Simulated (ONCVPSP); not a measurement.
**Pseudopotential generation for germanium (Ge): ONCV, PBE, scalar-relativistic.**

* Element: Ge
* Generator: ONCVPSP 4.0.1
* Type: optimised norm-conserving Vanderbilt (ONCV)
* Functional: PBE
* Relativity: scalar-relativistic
* Frozen core: [Ar] 3d10
* Valence charge: 4
* Reference configuration: 4s2 4p2
* Partial waves: 4s: rc 1.35 bohr, ncon 4, nbas 7, qcut 5.9 1/bohr, 1 projector; 4p: rc 1.55 bohr, ncon 4, nbas 7, qcut 4.2 1/bohr, 2 projectors, debl 1.9 Ha; d scattering state at 0.26 Ha: rc 1.25 bohr, ncon 4, nbas 8, qcut 9.1 1/bohr, 1 projector
* Local potential: polynomial inside 1.15 bohr (lpopt 1, dvloc0 3 Ha)
* Core correction: polynomial model core, fcfact 0.2

All-electron outer shells of the reference configuration (PBE, scalar-relativistic, ld1.x):

```csv
shell,level (eV),outermost node (bohr),outermost maximum (bohr)
3p,-115.62,0.23,0.54
3d,-29.31,–,0.50
4s,-11.73,0.77,1.75
4p,-3.90,0.82,2.22
```

(1) Does this generation succeed?

Results:

(1) No. ONCVPSP 4.0.1 stopped with "optimize: ERROR ps0norm > uunorm, code will stop": the continuity conditions at rc already need more norm inside rc than the all-electron wave has, so norm conservation cannot be met. It happened in the s channel.

The ONCVPSP run behind this lasted 0.17 s of wall time on one thread (processor not recorded).
